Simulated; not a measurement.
Reaction (redistribution): `[CH3][Ga]([SH])[CH2]F` + `[SiH3]/C=C/[SiH3]` → `[CH3][Ga]([SiH3])[SH]` + `FC/C=C/[SiH3]`

Gas-phase electronic energies from the program, PBE0-D4/def2-TZVP geometries. CCSD(T)/CBS adds triple-zeta CCSD(T) − MP2 to the extrapolated MP2 energy (def2 sets, frozen cores). This one scheme is used for every species. Double bonds are as drawn, so ΔE can hold a change between cis and trans. For Ga outer-core shells are correlated without core-valence functions, which leaves a few kJ/mol of doubt a bond. Scalar relativity is left out up to krypton. Each species was taken in one conformer, which may not be the lowest.

| species | CCSD/def2-TZVPP energy (Eh) |
| --- | --- |
| `[CH3][Ga]([SH])[CH2]F` | -2500.60721 |
| `[SiH3]/C=C/[SiH3]` | -658.92214 |
| `[CH3][Ga]([SiH3])[SH]` | -2652.50496 |
| `FC/C=C/[SiH3]` | -507.03607 |

Q: Work out ΔE.

A: ΔE = (-2652.50496) + (-507.03607) − (-2500.60721) − (-658.92214) = -0.01168 Eh = -30.7 kJ/mol. CCSD(T)/CBS gives -28.2 kJ/mol.

Largest T1 diagnostic among the species: 0.013.

Wall-clock times of runs on species here: CCSD(T)/def2-TZVPP single point (4 runs), 9.5 s to 4.8 min each. They ran on 2 to 4 threads of various AMD EPYC and Arm Neoverse processors, plus one NVIDIA H100 GPU for one of the runs. Shared hosts and GPUs; development build.
